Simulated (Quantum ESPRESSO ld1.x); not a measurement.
Np II, 92 electrons, occupied as [Hg] 5f4 6p5 6d1 7s2 (not the ground configuration).

Method: Dirac Kohn-Sham, PBE, spin-unpolarised, spherical densities, point nucleus; open shells fill j = l - 1/2 first; computed with ld1.x of Quantum ESPRESSO 7.5.

Energy parts (hartree):
total: -28878.56
kinetic: 35663.52
electron-nucleus: -74771.02
Hartree: 10717.00
exchange-correlation: -488.07

Orbitals (lengths in bohr, moments of r in powers of bohr):
orbital,occ.,eigenvalue (hartree),<r^4>,<1/r>,<r>
1s1/2,2,-4371.28,1.843e-07,125.5,0.01342
2s1/2,2,-819.994,0.00002489,31.79,0.05554
2p1/2,2,-790.724,0.00001421,31.66,0.04493
2p3/2,4,-642.177,0.00002735,23.07,0.05531
3s1/2,2,-207.994,0.0008853,11.54,0.1447
3p1/2,2,-194.743,0.0007504,11.43,0.1359
3p3/2,4,-160.415,0.001208,9.158,0.1546
3d3/2,4,-139.626,0.0007628,9.062,0.1332
3d5/2,6,-132.708,0.0008737,8.610,0.1387
4s1/2,2,-53.6248,0.01788,4.945,0.3143
4p1/2,2,-47.6450,0.01818,4.829,0.3126
4p3/2,4,-38.6465,0.02800,4.049,0.3493
4d3/2,4,-29.1823,0.02922,3.870,0.3456
4d5/2,6,-27.5341,0.03290,3.711,0.3566
4f5/2,6,-15.0912,0.03449,3.449,0.3448
4f7/2,8,-14.6577,0.03654,3.389,0.3502
5s1/2,2,-12.2610,0.3194,2.199,0.6534
5p1/2,2,-9.92492,0.3828,2.086,0.6792
5p3/2,4,-7.76902,0.5950,1.796,0.7583
5d3/2,4,-4.36074,1.000,1.574,0.8468
5d5/2,6,-4.04026,1.141,1.514,0.8747
5f5/2,4,-0.50762,10.46,0.9900,1.346
5f7/2,0,-0.47090,11.94,0.9643,1.383
6s1/2,2,-2.16465,7.490,0.9324,1.432
6p1/2,2,-1.47956,11.99,0.8282,1.594
6p3/2,3,-1.11641,20.73,0.7085,1.823
6d3/2,1,-0.36727,114.4,0.4778,2.672
6d5/2,0,-0.34074,137.5,0.4549,2.798
6f5/2,0,-0.04434,24570,0.1234,9.960
6f7/2,0,-0.04407,25410,0.1224,10.05
7s1/2,2,-0.38805,289.1,0.3551,3.553
7p1/2,0,-0.25325,631.5,0.2916,4.291
7p3/2,0,-0.21063,1020,0.2567,4.852

The highest occupied level is 6d3/2 at -9.994 eV. The configuration is held as typed, so some empty levels lie below it. Summed over all electrons, <r^2> = 84.67 bohr^2, which gives a Langevin (diamagnetic) susceptibility term of -67.1 x 10^-6 cm^3/mol. The density falls to 0.001 e/bohr^3 at r = 4.96 bohr.

Cost: the calculation behind this needed 1.1 s (wall time) on one thread (processor not recorded).
